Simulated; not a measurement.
CH₄OSiZn at its PBE0-D4/def2-TZVP geometry, where that method's forces vanish. Total charge 0; spin multiplicity 1. The bonds changed during the relaxation, so this is another structure than the one it started from.

| atom | x (Å) | y (Å) | z (Å) |
| --- | --- | --- | --- |
| Zn1 | -0.7960 | -2.8843 | 0.4249 |
| C2 | 0.8735 | 0.5223 | 0.4914 |
| O3 | 0.2838 | 1.5727 | -0.3487 |
| Si4 | -0.5837 | 0.1584 | -0.5123 |
| H5 | 1.8730 | 0.2295 | 0.1745 |
| H6 | 0.7957 | 0.7305 | 1.5571 |
| H7 | -1.9539 | 0.1753 | 0.0443 |
| H8 | -0.4924 | -0.5044 | -1.8313 |

Problem. For each bond, give half the difference of the two atoms' forces along it (eV/Å; positive pushes the atoms apart) under PBE-D4, r2SCAN-D4, B3LYP-D4, ωB97M-V in def2-TZVPP. (Estimate.)

Solution. Computed: 
| bond | length (Å) | PBE-D4 | r2SCAN-D4 | B3LYP-D4 | ωB97M-V |
| --- | --- | --- | --- | --- | --- |
| C2–O3 | 1.469 | 0.49 | 0.35 | 0.40 | 0.28 |
| C2–Si4 | 1.806 | 0.40 | 0.20 | 0.29 | 0.13 |
| C2–H5 | 1.089 | 0.03 | -0.08 | -0.14 | -0.11 |
| C2–H6 | 1.089 | 0.03 | -0.08 | -0.14 | -0.11 |
| O3–Si4 | 1.667 | 0.72 | 0.24 | 0.19 | 0.01 |
| Si4–H7 | 1.479 | -0.08 | -0.07 | -0.13 | -0.11 |
| Si4–H8 | 1.479 | -0.08 | -0.07 | -0.13 | -0.11 |

B3LYP here is the variant with VWN-RPA as its local correlation; programs differ in this.

Wall times of runs on this molecule (8 atoms): PBE-D4/def2-TZVPP single point, 2.3 s; PBE0-D4/def2-TZVPP single point, 3.1 s; B3LYP-D4/def2-TZVPP single point, 4.6 s; r2SCAN-D4/def2-TZVPP single point, 4.6 s; wB97M-V/def2-TZVPP single point, 10 s; PBE0-D4/def2-TZVP relaxation, 27 s. They ran on 4 threads of Arm Neoverse V1. The hosts were shared, and the program was a development build.
